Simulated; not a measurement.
Reactions of `C[SiH](O)Cl`.

Gas-phase electronic energies from the program, PBE0-D4/def2-TZVP geometries. CCSD(T)/CBS adds triple-zeta CCSD(T) − MP2 to the extrapolated MP2 energy (def2 sets, frozen cores). This one scheme is used for every species. Functionals use def2-TZVPP. Elements past krypton have def2 core potentials. For Ga, Ge, I, Ti outer-core shells are correlated without core-valence functions, which leaves a few kJ/mol of doubt a bond. Scalar relativity is left out up to krypton. One conformer a species, not always the lowest.

```
                                                                                reaction  MP2/CBS(def2) (kJ/mol)  HF/CBS(def2) (kJ/mol)  B2PLYP (kJ/mol)
                            `C[SiH](O)Cl` + `CC(F)[SiH3]` → `C[Si](C)(O)Cl` + `FC[SiH3]`                     -43                    -37              -40
                    `C[SiH](O)Cl` + `[NH2][GeH2][OH]` → `[OH][GeH2][NH][SiH](O)Cl` + CH₄                     -98                    -90              -94
                                             `C[SiH](O)Cl` + `BN` → `BN[SiH](C)Cl` + H₂O                      47                     63               58
                       `C[SiH](O)Cl` + `CO[SiH](Cl)I` → `CO[Si@H](Cl)[Si@H](O)Cl` + `CI`                     164                    157              148
                                  `C[SiH](O)Cl` + `O[SiH2]O` → `C[SiH](O)O[SiH2]O` + HCl                     -16                    -25              -18
`C[SiH](O)Cl` + `[SH][Ti]([Cl])([Cl])[Cl]` → `O[SiH](S)Cl` + `[CH3][Ti]([Cl])([Cl])[Cl]`                      66                     35               71
                         `C[SiH](O)Cl` + `C[SiH2]B(F)F` → `C[SiH2][SiH](C)Cl` + `OB(F)F`                     -42                    -41              -41
                                               `C[SiH](O)Cl` + NH₃ → `C[SiH](N)Cl` + H₂O                      38                     48               44
               `C[SiH](O)Cl` + `CO[SiH](N)O[SiH3]` → `C[SiH](O)O[SiH3]` + `CO[SiH](N)Cl`                       3                      3                3
                    `C[SiH](O)Cl` + `C#[C][GaH][SH]` → `C#C[SiH](C)Cl` + `[OH][GaH][SH]`                      43                     54               43
```

Q: Give the CCSD(T)/CBS values in the same order. (Estimate.)

A: the program gave: -41, -96, 48, 150, -21, 55, -43, 39, 3, 45 kJ/mol.

Largest T1 diagnostic: 0.026, for `[SH][Ti]([Cl])([Cl])[Cl]`, so its coupled-cluster energy is less sure.

Wall-clock times of runs on species here (2 to 15 atoms): PBE0-D4/def2-TZVPP single point (30 runs), 0.2 to 8.6 s each on 2 to 4 threads, plus one NVIDIA H100 GPU for 6 of the runs; CCSD(T)/def2-TZVPP single point (30 runs), 0.25 s to 8 min each on 2 to 4 threads, plus one NVIDIA H100 GPU for 7 of the runs; PBE0-D4/def2-TZVP relaxation (30 runs), 0.65 s to 2.1 min each on 2 to 4 threads, plus one NVIDIA H100 GPU for 7 of the runs; PBE0-D4/def2-TZVP vibrational analysis (22 runs), 0.8 s to 4.9 min each on 2 to 4 threads, plus one NVIDIA H100 GPU for one of the runs. They ran on various AMD EPYC, Arm Neoverse and Intel Xeon processors (where recorded). Some hosts and some GPUs were shared, so the times are rough. The program was a development build.
